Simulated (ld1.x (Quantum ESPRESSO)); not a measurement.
Results of a calculation; reference values are marked as such.
Hardness and transferability of assorted potentials

Generated with ld1.x 7.5 (TM, RRKJ, ultrasoft, PAW), atompaw 4.2 or ONCVPSP 4.0.1. The cutoff is in Ry: for ld1.x and atompaw files where the sum of valence levels is converged to 10 mRy in a Bessel basis, for ONCV files where the hardest occupied wave has 1 mHa per electron of residual kinetic energy. The error is the largest all-electron minus pseudo excitation energy over each file’s own four to seven test configurations (ionisations up to +4, promotions, holes and added fractions of an electron), all of which were solved. The labels leave out finer settings (local radius, basis sizes, second energies), which also bear on the numbers. Spin-polarised tests are not counted. The rows are a selection from randomly drawn settings: files with unsolved tests, undetermined cutoffs or missed reference levels are left out.

A true bound ghost makes a file unfit for plane-wave use even where its test errors are small: the radial tests pick states by their node count and pass the ghost by.

| element | potential | cutoff (Ry) | largest error (meV) | bound ghosts |
| --- | --- | --- | --- | --- |
| N | TM semilocal, PBEsol, scalar-relativistic, rc 1.00/2.05 (sp), local p, core correction yes, reference 2s1 2p4 | 45 | +3697 | none |
| Sn | TM, LDA (PZ), non-relativistic, rc 1.55/2.65/0.95 (spd), local s, core correction yes, reference 4d10 5s2 5p2 | 140 | -39 | none |
| Sb | PAW, PBE, scalar-relativistic, rc 1.90/2.85/1.75 (spd), local smoothed, core correction yes, reference 4d10 5s1 5p4 | 40 | -12 | none |
| Xe | TM, PBE, fully relativistic, rc 1.55/1.50 (sp), local s, core correction yes, reference 5s2 5p4 | 55 | -31 | p3/2, p1/2, d |
| Ba | TM, LDA (PZ), fully relativistic, rc 3.95/4.20/2.80 (spd), local smoothed, core correction yes, reference 5d0 6s1 6p1 | 6 | -76 | none |
| Hf | TM, LDA (PZ), scalar-relativistic, rc 1.80/2.15/2.80 (spd), local p, core correction no, reference 5s2 5p6 5d2 6s0 6p0 | 30 | +296 | none |
| Bk | TM, PBEsol, fully relativistic, rc 2.40/4.10/2.85 (spd), local smoothed, core correction no, reference 6d1 7s1.5 7p0.5 | 12 | +144 | none |

Problem. Fill in the row for Au: RRKJ, PBEsol, scalar-relativistic, rc 2.20/2.25/1.70 (spd), local s, core correction no, reference 5d8 6s0 6p0.

Solution. cutoff 40 Ry, largest error -265 meV, bound ghosts: none.

Timing: 8 timed runs behind this took 0.58 to 4.7 s of wall time each (median 1.5 s), on one thread (processor not recorded).
